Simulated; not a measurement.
Born–Oppenheimer molecular dynamics of H4O3Si (8 atoms, charge 0, multiplicity 1). It starts at the highest image of a converged band. Of that band: The profile has 5 maxima (images 1, 3, 5, 7, 9) with wells between them (images 2, 4, 6, 8): this band takes more than one step, which may be the mechanism or a detour left from its start path. Neighbouring images differ by up to 2.8 eV, so the band resolves the path poorly. A vibrational analysis at the climbing image gives one clearly imaginary mode, 1260i cm⁻¹: a first-order saddle point.

All numbers below come from RKS PBE-D4/def2-SVP.

```yaml
ensemble: NVE (velocity Verlet)
time_step: 0.5 fs
steps_asked: 200
starting_velocities_drawn_for: 100 K
seed: 10458
```

First frame:

```xyz
8
Properties=species:S:1:pos:R:3
Si -0.356 -0.078 0.536
H 0.962 0.236 1.440
O 1.550 0.072 0.260
H 1.909 -0.845 0.262
O -1.069 0.753 -0.746
H -1.157 1.712 -0.603
O -0.610 -1.693 0.140
H -1.000 -1.805 -0.750
```

What does the run give?

All steps were run.

```json
{"steps done": "200", "time covered": "100 fs", "mean temperature over the second half": "796 K", "spread of the potential energy over the second half": "8.5 meV per atom", "mean potential energy of the second half above the start": "-67.5 meV per atom"}
```

The conserved energy stayed within 0.29 meV per atom of its start (net change -0.21 meV per atom), so the integration is sound. The kinetic energy rose, since the run started high on the potential surface and went downhill. It ends in pieces (H2O + H2O2Si), so much of that is their flight and rotation, not heat. A run of 0.1 ps of so small a system gives no equilibrium averages. The orbitals stay closed-shell, which can raise the energy where a bond breaks towards radicals; this wasn't checked here.

What happens to the structure?

Between its relaxed ends the band would form H2–O3 and break Si1–H2, Si1–O3. These pairs go: H2–O3 1.33 → 0.97 Å, Si1–H2 1.63 → 3.33 Å, Si1–O3 1.93 → 3.72 Å. In the last frame they stand as after the step (other bonds may differ from the relaxed reactants and products). It ends as H2O + H2O2Si. Pairs count as bonded within 1.25 times the sum of covalent radii (0.12 Å more for H–H). This is one draw of velocities; another would differ in detail.

How do temperature and energy run in time?


| time (fs) | T (K) | potential energy less start (eV) | conserved less start (meV/atom) |
| --- | --- | --- | --- |
| 0 | 100 | 0.000 | 0.00 |
| 8 | 70 | 0.024 | 0.08 |
| 16 | 467 | -0.284 | 0.04 |
| 24 | 929 | -0.643 | -0.04 |
| 32 | 913 | -0.630 | 0.04 |
| 40 | 907 | -0.625 | 0.08 |
| 48 | 970 | -0.674 | 0.09 |
| 56 | 891 | -0.615 | -0.10 |
| 64 | 807 | -0.550 | -0.19 |
| 72 | 715 | -0.477 | 0.04 |
| 80 | 663 | -0.436 | 0.17 |
| 88 | 790 | -0.535 | 0.04 |
| 96 | 928 | -0.643 | -0.19 |

Run time: 5.5 min on 1 thread of Arm Neoverse V2, on a shared host, peak memory 0.14 GiB.
